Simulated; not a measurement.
Species: At IV. Configuration: [Xe] 4f14 5d9.5 6s2 6p2 7s0.5 (fractional occupations, a model configuration).

Calculated with a radial shooting solver on a logarithmic mesh with Libxc functionals: scalar-relativistic Kohn-Sham, PBEsol, spin-polarised, spherical densities, finite nucleus; open shells are filled with parallel spins first (spin-orbit coupling, left out, can overturn this in heavy ions); Fermi nuclear charge, rms radius 5.5391 fm.

Energy parts (eV):
| part | energy |
|---|---|
| total | -621806.78 |
| kinetic | 709813.34 |
| electron-nucleus | -1554873.77 |
| Hartree | 234244.65 |
| exchange-correlation | -10991.00 |

Orbitals (lengths in bohr, moments of r in powers of bohr):
| orbital | occ. | eigenvalue (eV) | <r^4> |
|---|---|---|---|
| 1s up | 1 | -95861.58 | 2.957e-07 |
| 1s down | 1 | -95861.52 | 2.957e-07 |
| 2s up | 1 | -17410.88 | 0.00004201 |
| 2s down | 1 | -17410.79 | 0.00004201 |
| 2p up | 3 | -14822.14 | 0.00003571 |
| 2p down | 3 | -14822.04 | 0.00003571 |
| 3s up | 1 | -4275.487 | 0.001497 |
| 3s down | 1 | -4275.419 | 0.001497 |
| 3p up | 3 | -3540.654 | 0.001699 |
| 3p down | 3 | -3540.579 | 0.001699 |
| 3d up | 5 | -2823.314 | 0.001305 |
| 3d down | 5 | -2823.224 | 0.001305 |
| 4s up | 1 | -1034.216 | 0.03189 |
| 4s down | 1 | -1034.090 | 0.03188 |
| 4p up | 3 | -793.4071 | 0.04314 |
| 4p down | 3 | -793.2797 | 0.04313 |
| 4d up | 5 | -524.7575 | 0.05658 |
| 4d down | 5 | -524.6120 | 0.05654 |
| 4f up | 7 | -230.7716 | 0.08066 |
| 4f down | 7 | -230.6051 | 0.08047 |
| 5s up | 1 | -222.2161 | 0.6836 |
| 5s down | 1 | -221.7050 | 0.6820 |
| 5p up | 3 | -152.4310 | 1.167 |
| 5p down | 3 | -151.8577 | 1.159 |
| 5d up | 5 | -74.6056 | 3.082 |
| 5d down | 4.5 | -73.8123 | 2.992 |
| 6s up | 1 | -51.1105 | 19.39 |
| 6s down | 1 | -49.2214 | 19.02 |
| 6p up | 2 | -35.5579 | 41.80 |
| 6p down | 0 | -33.4257 | 42.40 |
| 7s up | 0.5 | -19.1300 | 361.6 |

The highest occupied level is 7s up at -19.130 eV. The configuration is held as typed, so some empty levels lie below it. The electron density at the nucleus is 3.802e+06 e/bohr^3 (large components only). The density falls to 0.001 e/bohr^3 at r = 4.20 bohr.

Run time: the run behind this took 0.34 s of wall time on one thread (processor not recorded).
